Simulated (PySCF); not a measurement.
Isomers of C5H8F2O. Theory: TDDFT CAM-B3LYP/def2-SVPD, vertical, gas phase, core orbitals frozen in the response (PySCF 2.14.0, density-fitted response routines). Geometries: GFN2-xTB; one conformer of each isolated species. Triplets are in the Tamm–Dancoff approximation. 'Strongest' means the level of largest summed f among the lowest 8 singlets; it needn't be the same kind of state in each.

**Question.** Rank by computed HOMO–LUMO gap, lowest first.
A. `O([C@@H]1CC[C@H]1F)CF`
B. `COC/C=C\C(F)F`
C. `C[C@@]1(F)CC[C@H](F)O1`
D. `C=C[C@H](CF)OCF`

**Answer.** B (9.59 eV), D (10.31 eV), A (11.06 eV), C (11.94 eV).

| SMILES | gap (eV) | f (S1) | strongest (eV) | S1 (eV) | f (strongest) | S1 mainly |
| --- | --- | --- | --- | --- | --- | --- |
| COC/C=C\C(F)F | 9.59 | 0.102 | 7.40 | 6.67 | 0.24 | H→L (96%) |
| C=C[C@H](CF)OCF | 10.31 | 0.297 | 7.44 | 7.44 | 0.30 | H→L (84%) |
| FCO[C@@H]1CC[C@H]1F | 11.06 | 0.007 | 8.48 | 8.04 | 0.04 | H→L (51%) |
| C[C@@]1(F)CC[C@H](F)O1 | 11.94 | 0.013 | 9.96 | 9.01 | 0.05 | H→L (83%) |

H and L stand for HOMO and LUMO.

- `COC/C=C\C(F)F`: Löwdin shares by element: HOMO carbon 39% or more, oxygen 35% (atoms not listed hold the other 26%); LUMO carbon 74% or more (atoms not listed hold the other 26%).
- `C=C[C@H](CF)OCF`: Löwdin shares by element: HOMO carbon 84% or more (atoms not listed hold the other 16%); LUMO carbon 66% or more, hydrogen 6% or more (atoms not listed hold the other 28%).
- `FCO[C@@H]1CC[C@H]1F`: Löwdin shares by element: HOMO oxygen 38%, carbon 29% or more, fluorine 9% or more (atoms not listed hold the other 24%); LUMO carbon 24% or more, hydrogen 23% or more (atoms not listed hold the other 53%).
- `C[C@@]1(F)CC[C@H](F)O1`: Löwdin shares by element: HOMO oxygen 39%, fluorine 26%, carbon 6% or more (atoms not listed hold the other 29%); LUMO carbon 37% or more, hydrogen 11% or more (atoms not listed hold the other 52%).

Timing: 4 timed runs behind this (TDDFT CAM-B3LYP/def2-SVPD; inputs of 16 atoms) needed 26 s to 2.6 min of wall time each, on one thread of various AMD EPYC, Arm Neoverse and Intel Xeon processors (where recorded). Some hosts were shared, so the times are rough.
